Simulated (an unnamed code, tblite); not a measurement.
Spin states of [RuCp(CO)2]- (C7H5O2Ru⁻), formally d⁸, each relaxed with r2SCAN-D4/def2-SVPD in the unnamed code. Electronic energies in the gas phase.

In the def2 sets Ru takes a core potential; there is no spin–orbit coupling. The xTB rows come from tblite. Correlated methods freeze 9 core orbitals; core or outer-core shells of Ru are correlated, in sets that lack core-valence functions. The rows differ in basis, and correlated rows in double-zeta sets carry the largest basis error.

Singlet geometry:

Cartesian coordinates in Å:
```
Ru -0.334 0.773 -0.026
C 0.922 -0.821 -1.060
C -0.365 -1.406 -0.806
C -0.541 -1.447 0.606
C 0.639 -0.904 1.222
C 1.557 -0.530 0.195
H 1.353 -0.640 -2.044
H -1.075 -1.755 -1.554
H -1.422 -1.814 1.129
H 0.802 -0.792 2.293
H 2.553 -0.117 0.337
C -0.448 2.118 -1.250
O -0.510 2.979 -2.057
C -1.265 1.839 1.128
O -1.865 2.516 1.888
```

Triplet geometry:

Cartesian coordinates in Å:
```
Ru 0.897 -0.558 -0.082
C -0.801 0.780 1.292
C -1.331 -0.521 1.114
C -1.585 -0.715 -0.283
C -1.176 0.461 -0.964
C -0.644 1.371 0.001
H -0.448 1.203 2.231
H -1.535 -1.243 1.906
H -2.008 -1.608 -0.742
H -1.198 0.617 -2.041
H -0.248 2.364 -0.206
C 2.426 -0.105 0.844
O 3.528 0.126 1.214
C 1.686 -0.979 -1.696
O 2.436 -1.193 -2.588
```

Run but left out: HF/STO-3G (triplet: ⟨S²⟩ 2.87, where a pure state has 2.00).

Only these spin states were relaxed.

Second-order perturbation terms are unreliable where d shells bring near-degenerate states, and here MP2/def2-SVPD lies more than 0.4 eV from the median of the functionals without such a term.

Problem. Estimate which spin state lies lowest at each of these levels, and by how much: GFN1-xTB; GFN2-xTB; HF/def2-SVPD; PBE-D4/def2-TZVPD; r2SCAN-D4/def2-TZVPD; r2SCANh-D4/def2-TZVPD; PBE0-D4/def2-TZVPD; MP2/def2-SVPD.

Solution. 
```tsv
level	triplet − singlet (kcal/mol)	lowest of these	remarks
GFN1-xTB	41.0	singlet	–
GFN2-xTB	46.6	singlet	–
HF/def2-SVPD	21.2	singlet	test for broken spin undecided (singlet)
PBE-D4/def2-TZVPD	38.4	singlet	HOMO above zero (singlet), HOMO above zero (triplet)
r2SCAN-D4/def2-TZVPD	37.7	singlet	HOMO above zero (singlet), HOMO above zero (triplet)
r2SCANh-D4/def2-TZVPD	37.7	singlet	HOMO above zero (triplet)
PBE0-D4/def2-TZVPD	39.1	singlet	HOMO above zero (triplet)
MP2/def2-SVPD	59.2	singlet	test for broken spin undecided (singlet)
```

Change of the triplet − singlet gap on mixing in exact exchange, in kcal/mol: PBE to PBE0 (25 % exact exchange) 0.7; r2SCAN to r2SCANh (10 % exact exchange) 0.0. The xTB methods have no spin-polarisation term.

```
  state  donor atoms  mean metal–ligand distance (Å)  range (Å)  Mulliken spin on the metal (PBE0)
singlet            7                           2.168  1.82–2.32                                  0
triplet            7                           2.317  1.84–2.56                               1.46
```

⟨S²⟩ at PBE0-D4/def2-TZVPD: singlet 0.00 (pure 0.00), triplet 2.01 (pure 2.00).

Wall-clock times with 15 atoms in the input: PBE-D4/def2-TZVPD single point in the unnamed code (2 runs), 13 to 22 s each on 4 threads; MP2/def2-SVPD single point in the unnamed code (2 runs), 11 to 27 s each on 4 threads; r2SCAN-D4/def2-TZVPD single point in the unnamed code (2 runs), 21 to 41 s each on 4 threads; PBE0-D4/def2-TZVPD single point in the unnamed code (2 runs), 19 to 58 s each on 4 threads; r2SCANh-D4/def2-TZVPD single point in the unnamed code (2 runs), 27 to 74 s each on 4 threads; r2SCAN-D4/def2-SVPD relaxation in the unnamed code (2 runs), 59 s to 2.9 min each on 4 threads. They ran on Arm Neoverse V1. The times give a sense of scale, and aren't a controlled comparison. The hosts were shared, so the times are rough. The unnamed code was a development build.
